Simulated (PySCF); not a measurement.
Orbital picture of HgAt⁺

RHF at R = 2.714 Å; PySCF, scalar-relativistic core potentials, basis sets Hg def2-SVP with ECP60, At def2-SVP with ECP60. State: ¹Σ⁺ (singlet), closed shell. Only the outer orbitals are listed, counted within each symmetry, core potentials removing the inner ones.

```
orbital  occ.  ε (eV)  on Hg (%)            main shells (%)
     4π     2  -24.99        100                   100 Hg d
     4π     2  -24.99        100                   100 Hg d
     7σ     2  -24.95         95                    95 Hg d
     2δ     2  -24.73        100                   100 Hg d
     2δ     2  -24.73        100                   100 Hg d
     8σ     2  -16.92         55           52 Hg s, 42 At p
     5π     2  -14.92          3                    97 At p
     5π     2  -14.92          3                    97 At p
     9σ     0   -7.37         61  45 Hg s, 39 At p, 16 Hg p
     6π     0   -3.20         97                    97 Hg p
     6π     0   -3.20         97                    97 Hg p
```

**Question.** Which are the highest filled and the lowest empty level, where do they sit, and how wide is the gap?

**Answer.** Highest filled 5π at -14.92 eV (in %: 97 At p); lowest empty 9σ at -7.37 eV (in %: 45 Hg s, 39 At p, 16 Hg p); the gap at RHF is 7.55 eV.

- bond order (Mayer): 1.20
- ⟨S²⟩: 0.000
- charge on Hg (Mulliken, basis-dependent): 0.81
- charge on Hg (Löwdin, basis-dependent): 0.66
- dipole moment (positive dipole points towards At; it is taken about the centre of mass and depends on that origin): -4.70 D
- polarisability along the bond: 101.1 bohr³
- polarisability across the bond: 39.4 bohr³

These are scalar-relativistic numbers at best; spin–orbit coupling would shift them, the dissociation energy most.
